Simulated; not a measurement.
Isoelectronic series with 60 electrons, all held in the configuration [Kr] 4d10 4f14, which need not be the ground one along the series. Calculated with a radial shooting solver on a logarithmic mesh with Libxc functionals: scalar-relativistic Kohn-Sham, PBEsol, spin-polarised, spherical densities, finite nucleus; Fermi nuclear charge, rms radius of each element as measured or else 0.836 A^(1/3) + 0.57 fm. Total energies (hartree) and orbital eigenvalues (hartree):

ion,E (hartree),4f,4d,4p
Np33+,-28226.2772,-49.09477,-62.46385,-75.25412
Pu34+,-28987.4285,-51.76633,-65.45663,-78.64190
Am35+,-29762.6520,-54.50204,-68.51630,-82.10625
Cm36+,-30552.1176,-57.30182,-71.64288,-85.64747
Bk37+,-31354.9130,-60.16565,-74.83651,-89.26604
Cf38+,-32171.5779,-63.09344,-78.09719,-92.96225
Es39+,-33002.7121,-66.08509,-81.42492,-96.73637
Fm40+,-33848.1682,-69.14057,-84.81979,-100.5888
Md41+,-34708.7057,-72.25977,-88.28180,-104.5199
No42+,-35584.3740,-75.44267,-91.81103,-108.5301
Lr43+,-36474.9645,-78.68926,-95.40762,-112.6198
Rf44+,-37381.7480,-81.99943,-99.07152,-116.7894
Db45+,-38304.5912,-85.37317,-102.8029,-121.0392
Sg46+,-39243.8372,-88.81045,-106.6017,-125.3698
Bh47+,-40199.8465,-92.31125,-110.4682,-129.7816
Hs48+,-41173.2656,-95.87553,-114.4024,-134.2751
Mt49+,-42162.9680,-99.50338,-118.4045,-138.8509
Ds50+,-43170.9213,-103.1947,-122.4745,-143.5093
Rg51+,-44198.0139,-106.9493,-126.6124,-148.2508

Run times: 19 timed runs behind this needed 0.18 to 0.2 s of wall time each (median 0.19 s), on one thread (processor not recorded).
